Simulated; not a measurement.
All-electron atom: Cf49+ in [Kr] 4d10 4f3 (the NIST ground configuration).

All-electron calculation, scalar-relativistic Kohn-Sham, PBEsol, spin-polarised, spherical densities, finite nucleus; open shells are filled with parallel spins first (spin-orbit coupling, left out, can overturn this in heavy ions); Fermi nuclear charge, rms radius 5.84 fm (estimated from 0.836 A^(1/3) + 0.57 fm). Program: a radial shooting solver on a logarithmic mesh with Libxc functionals.

Energy parts (hartree):
total: -31310.4141
kinetic: 38157.1408
electron-nucleus: -76009.0076
Hartree: 6968.0799
exchange-correlation: -426.6272

Orbitals (lengths in bohr, moments of r in powers of bohr; r(max) is where P^2 peaks):
\begin{tabular}{lrrr}
orbital & occ. & eigenvalue (hartree) & r(max) \\ \hline
1s up & 1 & -5061.849 & 0.007215 \\
1s down & 1 & -5061.849 & 0.007215 \\
2s up & 1 & -1038.220 & 0.04371 \\
2s down & 1 & -1038.210 & 0.04371 \\
2p up & 3 & -858.3362 & 0.03807 \\
2p down & 3 & -858.3267 & 0.03807 \\
3s up & 1 & -328.7715 & 0.1240 \\
3s down & 1 & -328.5586 & 0.1240 \\
3p up & 3 & -279.3335 & 0.1282 \\
3p down & 3 & -279.1028 & 0.1282 \\
3d up & 5 & -240.9433 & 0.1051 \\
3d down & 5 & -240.7629 & 0.1050 \\
4s up & 1 & -140.6916 & 0.2684 \\
4s down & 1 & -140.4018 & 0.2685 \\
4p up & 3 & -123.3681 & 0.2866 \\
4p down & 3 & -123.1051 & 0.2867 \\
4d up & 5 & -108.3011 & 0.2840 \\
4d down & 5 & -108.0371 & 0.2842 \\
4f up & 3 & -94.51049 & 0.2346 \\
4f down & 0 & -94.18684 & 0.2349 \\
5s up & 0 & -76.81484 & 0.4964 \\
5s down & 0 & -76.68446 & 0.4969 \\
5p up & 0 & -69.41786 & 0.5324 \\
5p down & 0 & -69.30410 & 0.5330 \\
\end{tabular}

The highest occupied level is 4f up at -2571.8 eV. For comparison, the ionisation energy in NIST's Atomic Spectra Database is 2580 eV (theoretical). In exact Kohn-Sham theory the highest level is minus the ionisation energy, but local and semilocal functionals leave it too shallow, through self-interaction and a potential that decays too fast; potentials with the right tail come closer. Summed over all electrons, <r^2> = 2.399 bohr^2, which gives a Langevin (diamagnetic) susceptibility term of -1.9 x 10^-6 cm^3/mol. The spin density at the nucleus is -96.1 e/bohr^3 (1s 0.2, 2s -26.5, 3s -217.5, 4s 147.7). Spin moment in Bohr magnetons: 3. The electron density at the nucleus is 1.146e+07 e/bohr^3 (large components only).

Cost: the run behind this took 0.2 s on one thread (processor not recorded).
